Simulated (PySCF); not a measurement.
H6AlAsO, singlet, at a GFN2-xTB geometry (such geometries of metal compounds can be far from the true shape).

Input for PySCF:
```python
from pyscf import gto, scf, dft

mol = gto.M(
    atom='''
Al   -0.90259410    0.22891077    1.30974700
H    -0.69132142   -1.04381027    2.15335141
H    -2.18195673    0.37332896    0.43800515
O    -0.05112450    1.59586476    1.63930033
H     0.41581113    2.38653365    1.87423251
As    0.41107814   -0.49522880   -0.89052846
H     1.53786145   -0.64012358   -1.88676922
H    -0.00682441    0.78071471   -1.53739186
H    -0.49642954   -1.25685123   -1.79510243
''',
    basis='def2-svpd',
    verbose=4,
    max_memory=1800,
)

mf = dft.RKS(mol)
mf.xc = 'b3lyp'
mf = mf.density_fit(auxbasis='def2-universal-jkfit')
mf.kernel()
```

Q: Estimate the total energy that PySCF with DF-B3LYP/def2-SVPD returns for this input.

A: -69574.4651 eV

Q: Predict the nuclear repulsion energy from DF-B3LYP/def2-SVPD.

A: 241.9166 Eh

Q: Give the dipole moment at the level DF-B3LYP/def2-SVPD.

A: 2.64 D
